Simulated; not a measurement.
Program: an electronic-structure code.

Input file:

```yaml
crystal:
  lattice:
    - [7.398, 0.0, 0.0]
    - [-3.699, 6.406856, 0.0]
    - [0.0, 0.0, 12.0]
  atoms:
    - { symbol: C, position: [-0.01296426, -0.01442335, 0.07920137] }
    - { symbol: C, position: [0.20314108, 0.10742152, 0.07555411] }
    - { symbol: C, position: [-0.00440751, 0.33010419, 0.07752542] }
    - { symbol: C, position: [0.22176555, 0.44645537, 0.07545524] }
    - { symbol: C, position: [0.00799767, 0.66043621, 0.07795048] }
    - { symbol: C, position: [0.22396403, 0.78403191, 0.07219365] }
    - { symbol: C, position: [0.33155807, 0.00166154, 0.06346041] }
    - { symbol: C, position: [0.54595422, 0.11475918, 0.0821134] }
    - { symbol: C, position: [0.31801238, 0.32138435, 0.0788867] }
    - { symbol: C, position: [0.54478451, 0.43529205, 0.07617818] }
    - { symbol: C, position: [0.32805714, 0.66180626, 0.08401787] }
    - { symbol: C, position: [0.55257973, 0.77665786, 0.09226105] }
    - { symbol: C, position: [0.65489816, -0.00103479, 0.11697948] }
    - { symbol: C, position: [0.89390803, 0.11874449, 0.11221893] }
    - { symbol: C, position: [0.65988255, 0.32784006, 0.07990962] }
    - { symbol: C, position: [0.88748122, 0.4415105, 0.07393812] }
    - { symbol: C, position: [0.65892616, 0.6526774, 0.08318492] }
    - { symbol: C, position: [0.89279449, 0.77775611, 0.08064003] }
    - { symbol: "N", position: [0.77644184, 0.06011883, 0.22410252], spin: 1.0 }
magnetization:
  spin_polarized: true
basis:
  ecutwfc: 420.0
kpoints:
  mp_grid: { grid: [2, 2, 1] }
hamiltonian:
  xc: pbe
  dispersion: d3bj
  pseudopotentials: { kind: paw, paw: { folder: soft_1 } }
scf:
  occupations: { method: fermi_dirac, width: 0.02 }
  lower_state_search: "off"
  max_iter: 71
md:
  timestep: 1
  n_steps: 25
  ensemble: nve
  temperature: 750.0
  initial_velocities: maxwell_boltzmann
  seed: 312852
  dt: 0.5
```

Launched with:

```bash
$ dft run input.yaml --threads 1 --pin off --max-ram 3072MiB --backend cpu --events-out ev --progress --plain --runs-dir out
```

Does this input run?

The input was rejected before any iteration.

```
Error: YAML parse error: error: line 47 column 3: unknown field `dt`, expected one of timestep, n_steps, ensemble, temperature, temperature_schedule, friction, pressure, stress_2d, fix_cell, beads, quantum_up_to, nose_hoover, initial_velocities, initial_site_velocities, seed, constraints, density_extrapolation, masses
  --> <input>:47:3
   |
45 |   initial_velocities: maxwell_boltzmann
46 |   seed: 312852
47 |   dt: 0.5
   |   ^ unknown field `dt`, expected one of timestep, n_steps, ensemble, temperature, temperature_schedule, friction, pressure, stress_2d, fix_cell, beads, quantum_up_to, nose_hoover, initial_velocities, initial_site_velocities, seed, constraints, density_extrapolation, masses
48 | checkpoint: { write: ck, compress: false, write_wavefunctions: fals…
```

Time and hardware: a run of the PBE-D3(BJ) dynamics calculation behind this (19 atoms in its input) lasted 0.02 s of wall time on one thread of AMD EPYC 9R45 (Zen 5). The host was shared, and the program was a development build.
